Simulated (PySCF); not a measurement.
AlH₆OP, neutral, multiplicity 1. Atoms are numbered in the order given.

```xyz
9

Al    -0.8897     0.1201     0.6904
H     -0.6544    -0.9460     1.8626
H     -2.1059    -0.0212    -0.3324
O     -0.2668     1.7206     0.8733
H      0.2424     1.9913     1.6385
P      0.8288    -0.8653    -0.9842
H      2.2010    -1.0172    -0.6544
H      0.9896    -0.1850    -2.2180
H      0.5953    -2.1683    -1.4946
```

Coordinates come from a PBE0-D3(BJ)/def2-SVP optimisation.

Method: IEF-PCM-PBE0/def2-SVP in PySCF.

The values are the electrostatic part of the solvation free energy, E(continuum) − E(gas) at the gas-phase geometry, in a cavity of scaled van der Waals radii (PySCF's table); cavitation and dispersion terms are not included. A continuum can't describe solvent molecules that bind to the metal. In vacuum the orbital gap is 7.40 eV. The dipole moment in vacuum is 4.18 D.

```
solvent       ε  ΔG(elec) (kcal/mol)  dipole (D)  gap (eV)
--------  -----  -------------------  ----------  --------
water     78.36                -10.1        5.25      8.11
acetone   20.49                 -9.5        5.19      8.09
n-hexane   1.88                 -3.8        4.58      7.73
```
